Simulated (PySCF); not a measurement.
Molfile (atoms numbered from 1):
```
C7H10B2
     RDKit          3D

 19 19  0  0  0  0  0  0  0  0999 V2000
    2.7773   -1.3500    0.2976 B   0  0  0  0  0  0  0  0  0  0  0  0
    2.4471   -0.0996   -0.5603 C   0  0  0  0  0  0  0  0  0  0  0  0
    1.3850    0.6795    0.3028 B   0  0  0  0  0  0  0  0  0  0  0  0
   -0.1453    0.4691    0.1797 C   0  0  0  0  0  0  0  0  0  0  0  0
   -0.7110   -0.5067   -0.6649 C   0  0  0  0  0  0  0  0  0  0  0  0
   -2.0877   -0.6908   -0.7370 C   0  0  0  0  0  0  0  0  0  0  0  0
   -2.9342    0.1098    0.0326 C   0  0  0  0  0  0  0  0  0  0  0  0
   -2.4035    1.0866    0.8760 C   0  0  0  0  0  0  0  0  0  0  0  0
   -1.0243    1.2572    0.9490 C   0  0  0  0  0  0  0  0  0  0  0  0
    3.5454   -1.2812    1.2308 H   0  0  0  0  0  0  0  0  0  0  0  0
    2.2290   -2.4086    0.0836 H   0  0  0  0  0  0  0  0  0  0  0  0
    2.0374   -0.3714   -1.5446 H   0  0  0  0  0  0  0  0  0  0  0  0
    3.3350    0.5486   -0.6381 H   0  0  0  0  0  0  0  0  0  0  0  0
    1.7778    1.4618    1.1428 H   0  0  0  0  0  0  0  0  0  0  0  0
   -0.0559   -1.1363   -1.2735 H   0  0  0  0  0  0  0  0  0  0  0  0
   -2.5074   -1.4567   -1.3936 H   0  0  0  0  0  0  0  0  0  0  0  0
   -4.0168   -0.0303   -0.0252 H   0  0  0  0  0  0  0  0  0  0  0  0
   -3.0691    1.7098    1.4782 H   0  0  0  0  0  0  0  0  0  0  0  0
   -0.6055    2.0154    1.6164 H   0  0  0  0  0  0  0  0  0  0  0  0
  1  2  1  0
  2  3  1  0
  3  4  1  0
  4  5  2  0
  5  6  1  0
  6  7  2  0
  7  8  1  0
  8  9  2  0
  9  4  1  0
  1 10  1  0
  1 11  1  0
  2 12  1  0
  2 13  1  0
  3 14  1  0
  5 15  1  0
  6 16  1  0
  7 17  1  0
  8 18  1  0
  9 19  1  0
M  END
```

Geometry: PBE0-D3(BJ)/def2-SVP; GIAO shifts from PySCF, gas phase, non-relativistic, averaged over equivalent atoms.

At CAM-B3LYP/pcSseg-1 (203 basis functions, 41 s wall time on 1 thread of an Arm Neoverse V2, shared host):
| atoms | δ (ppm) |
| --- | --- |
| B1 | 90.0 |
| B3 | 78.0 |
| C4 | 151.2 |
| C5/C9 | 150.1 |
| C7 | 144.8 |
| C6/C8 | 136.4 |
| C2 | 54.5 |
| H15/H19 | 8.19 |
| H10/H11 | 7.73 |
| H17 | 7.66 |
| H16/H18 | 7.57 |
| H14 | 7.31 |
| H12/H13 | 3.93 |

References, each an isolated molecule treated in the same way: BF3·OEt2 for 11B (99.35 ppm); 13C (182.45 ppm), 1H (31.33 ppm) vs TMS.

What do these become at PBE0/pcSseg-1?

Results:


```
  atoms  δ at PBE0/pcSseg-1  change
     B1                85.5    -4.5
     B3                73.8    -4.2
     C4               147.8    -3.4
  C5/C9               146.0    -4.1
     C7               141.1    -3.7
  C6/C8               133.3    -3.1
     C2                55.9    +1.4
H15/H19                8.23   +0.04
H10/H11                7.76   +0.03
    H17                7.70   +0.04
H16/H18                7.64   +0.07
    H14                7.33   +0.02
H12/H13                4.14   +0.21
```

Referencing at the same level of theory: BF3·OEt2 for 11B (σref 100.73); 13C (σref 184.41), 1H (σref 31.27) vs TMS.

The largest change is at B1 (boron bonded to C, 2 H). Cost: 203 basis functions, 32 s wall time on 1 thread of an Arm Neoverse V2, shared host. The order of the carbon signals is the same at both levels.

A carbon bonded to boron is broadened by the quadrupolar boron nucleus and is often missing from a measured spectrum.
